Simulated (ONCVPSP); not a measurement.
# Pseudopotentials across the periodic table

Generated with ld1.x 7.5 (TM, RRKJ, ultrasoft, PAW), atompaw 4.2 or ONCVPSP 4.0.1. The cutoff is in Ry: for ld1.x and atompaw files where the sum of valence levels is converged to 10 mRy in a Bessel basis, for ONCV files where the hardest occupied wave has 1 mHa per electron of residual kinetic energy. The error is the largest all-electron minus pseudo excitation energy over each file’s own four to seven test configurations (ionisations up to +4, promotions, holes and added fractions of an electron), all of which were solved. The labels leave out finer settings (local radius, basis sizes, second energies), which also bear on the numbers. Spin-polarised tests are not counted. The rows are a selection from randomly drawn settings: files with unsolved tests, undetermined cutoffs or missed reference levels are left out.

A true bound ghost makes a file unfit for plane-wave use even where its test errors are small: the radial tests pick states by their node count and pass the ghost by.

```tsv
element	potential	cutoff (Ry)	largest error (meV)	bound ghosts
F	ONCV, PBEsol, scalar-relativistic, rc 0.55/1.25/1.25 (spd), local smoothed, core correction yes, reference 2s2 2p5, qcut 12.7/14/7, projectors 2/2/3	396	+288	s, d
Mg	ONCV, PBE, scalar-relativistic, rc 1.45/0.80 (sp), local smoothed, core correction yes, reference 2s2 2p6 3s2, qcut 7.2/17.4, projectors 2/3	224	-1.4	none
In	ONCV, PBE, fully relativistic, rc 2.30/2.80 (sp), local smoothed, core correction no, reference 5s2 5p1, qcut 2.2/2.5, projectors 2/2	62	+111	none
Os	ONCV, PBEsol, scalar-relativistic, rc 1.40/1.75/1.75/1.60 (spdf), local smoothed, core correction yes, reference 5s2 5p6 5d6 6s2, qcut 7.1/8.7/6.3/6.8, projectors 3/3/1/2	47	-12	s, f
Hg	ONCV, BLYP, scalar-relativistic, rc 1.35/1.75/1.20/0.55 (spdf), local smoothed, core correction no, reference 4f14 5s2 5p6 5d10, qcut 9.1/9.2/8.6/27.8, projectors 2/3/2/2	735	+8.5	s, p
Ra	ONCV, PBE, scalar-relativistic, rc 3.05/2.55/3.05 (spd), local smoothed, core correction yes, reference 6s2 6p6 7s1.5, qcut 4.9/5.8/3.3, projectors 3/2/2	22	-18	none
```

(1) Fill in the row for B: ONCV, PBE, scalar-relativistic, rc 1.70/2.15/1.75 (spd), local smoothed, core correction yes, reference 2s2 2p1, qcut 4.4/7.6/5.2, projectors 1/2/2.

(2) Fill in the row for Sn: ONCV, PBE, scalar-relativistic, rc 1.55/1.30/1.30 (spd), local d, core correction yes, reference 4s2 4p6 4d10 5s2 5p2, qcut 6.1/10.7/10.1, projectors 3/2/0.

(3) Fill in the row for Be: ONCV, PBE, scalar-relativistic, rc 0.75/4.00/4.00 (spd), local smoothed, core correction no, reference 1s2 2s1 2p1, qcut 17.8/3.5/2.4, projectors 2/2/2.

Results:

(1) cutoff 27 Ry, largest error +116 meV, bound ghosts: none.

(2) cutoff 79 Ry, largest error -105 meV, bound ghosts: none.

(3) cutoff 207 Ry, largest error +180 meV, bound ghosts: none.

Cost: 9 timed runs behind this needed 2.9 to 8.8 s of wall time each (median 4.2 s), on one thread (processor not recorded).
